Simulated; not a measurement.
Cost and result up the ladder for Au(CO)(SH) (CHAuOS) (5 atoms). Total charge 0; singlet. Geometry: PBE-D4/def2-TZVP.

```
atom   x (Å)   y (Å)   z (Å)
 Au1  -0.019   0.249  -0.066
  C2  -1.129   0.148   1.488
  O3  -1.789   0.068   2.420
  S4   1.287   0.421  -1.915
  H5   1.650  -0.886  -1.927
```

The program on 4 threads of Arm Neoverse V2 on a shared host. Times are rough, and most runs start from the orbitals of an earlier one. ωB97M-V/def2-TZVP serves as the yardstick here, not as an exact answer. Differences are given only for rows in sets of like size (and for xTB, whose basis is part of the method), since another set adds its own error. Binding counts from free atoms at the same level (Au doublet, C triplet, O triplet, S triplet, H doublet; other spins of the atoms weren't run), without zero-point energy or a counterpoise term.

In the def2 sets Au takes a core potential; there is no spin–orbit coupling. LC-ωPBE has ω = 0.4 bohr⁻¹. Correlated methods freeze 7 core orbitals; core or outer-core shells of Au are correlated, in sets that lack core-valence functions.

Correlated methods converge slowly with the basis.

```csv
level,functions,wall time,binding energy per atom (eV),difference from ωB97M-V/def2-TZVP (eV),remarks
PBE-D4/def2-SVP,83,0.6 s,4.06,–,–
PBE0-D4/def2-SVP,83,0.8 s,3.84,–,–
revPBE-D4/def2-TZVP,145,0.95 s,3.91,0.05,–
MP2/def2-TZVP,145,0.95 s,3.98,0.12,test for broken spin undecided
PBE-D4/def2-TZVP (with forces),145,1.1 s,4.07,0.21,–
PBE0-D4/def2-TZVP,145,1.2 s,3.86,0.00,–
LC-ωPBE/def2-TZVP,145,1.4 s,3.82,-0.04,–
BHLYP-D4/def2-TZVP,145,1.4 s,3.54,-0.32,–
r2SCAN-D4/def2-TZVP,145,2.4 s,3.94,0.08,–
r2SCAN0-D4/def2-TZVP,145,2.6 s,3.75,-0.11,–
ωB97X-V/def2-TZVP,145,4 s,3.85,-0.01,–
B97M-V/def2-TZVP,145,4.1 s,3.86,0.00,–
ωB97M-V/def2-TZVP,145,4.7 s,3.86,0.00,–
CCSD(T)/def2-TZVPP,174,57 s,3.78,-0.08,test for broken spin undecided
```
